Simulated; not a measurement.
Basis sets compared for cyclo-(H2SiNMe)2 (C₂H₁₀N₂Si₂). Charge 0, multiplicity 1. Geometry r2SCAN-D4/def2-SVP. The program on 2 threads of AMD EPYC 7R13 on a shared host; times are rough, and most runs start from earlier orbitals.

```xyz
16

Si    0.498    0.660   -0.963
H     0.194    0.426   -2.414
H     1.481    1.793   -0.911
N     0.936   -0.763   -0.038
C     1.998   -1.734   -0.160
Si   -0.484   -0.646    0.979
H    -0.218   -0.464    2.444
H    -1.472   -1.771    0.862
N    -0.890    0.811    0.093
C    -2.006    1.726    0.153
H     2.132   -2.295    0.781
H     2.967   -1.249   -0.377
H     1.817   -2.479   -0.959
H    -2.225    2.037    1.190
H    -1.791    2.648   -0.413
H    -2.937    1.299   -0.268
```

Binding counts from free atoms (Si triplet, H doublet, N quartet, C triplet) in the same basis, without a counterpoise term.

| level | functions | energy (Eh) | HOMO (eV) | LUMO (eV) | binding per atom (eV) | wall time |
| --- | --- | --- | --- | --- | --- | --- |
| PBE-D4/def2-SVP | 142 | -769.9056 | -5.00 | -0.95 | 3.80 | 2.1 s |
| PBE0-D4/def2-SVP | 142 | -769.9929 | -6.39 | -0.07 | 3.75 | 2.9 s |

Problem. Estimate the rows for PBE-D4/def2-TZVP (with forces), PBE0-D4/def2-TZVP.

Solution. 
```tsv
level	functions	energy (Eh)	HOMO (eV)	LUMO (eV)	binding per atom (eV)	wall time
PBE-D4/def2-TZVP (with forces)	258	-770.3336	-5.20	-1.33	3.80	4.8 s
PBE0-D4/def2-TZVP	258	-770.4146	-6.52	-0.47	3.75	6 s
```
